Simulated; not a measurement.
The numbers below are computed, except where a source is named.
Excited configurations of Pu+: one electron is placed in a higher orbital outside [Rn] 5f6. The ground configuration is [Rn] 5f6 7s1. Code: a radial shooting solver on a logarithmic mesh with Libxc functionals. Model: scalar-relativistic Kohn-Sham, r2SCAN, spin-unpolarised, spherical densities, finite nucleus; meta-GGA in the generalised Kohn-Sham scheme; Fermi nuclear charge, rms radius 5.8948 fm. Excitation = E - E(ground); binding = E(ion) - E, where the ion is the core of charge +2; n* = 2/sqrt(2 binding) in atomic units, and the quantum defect is n - n*.

outer orbital	excitation (eV)	binding (eV)	n*	<r> (bohr)
6d	2.069	9.140	2.440	3.185
6f	7.887	3.322	4.047	9.119
7p	3.714	7.496	2.695	5.168
7d	6.856	4.354	3.536	8.104
7f	9.006	2.204	4.970	15.73

The Delta-SCF ionisation energy is 11.210 eV (NIST Atomic Spectra Database: 11.5 eV, semi-empirical). Self-interaction in the functional shifts the binding energies and quantum defects, so they are the method's values and not measured ones. Spin polarisation and multiplet splitting are left out, so open shells lie too high by an amount that depends on their filling. Spin-orbit splitting is averaged out at the scalar-relativistic level.

Beside tabulated values, note that spin-unpolarised runs miss the spin-polarisation part of the exchange energy of open shells, and scalar-relativistic runs lack spin-orbit coupling.

Time and hardware: 7 timed runs behind this needed 0.18 to 0.21 s of wall time each (median 0.19 s), on one thread (processor not recorded).
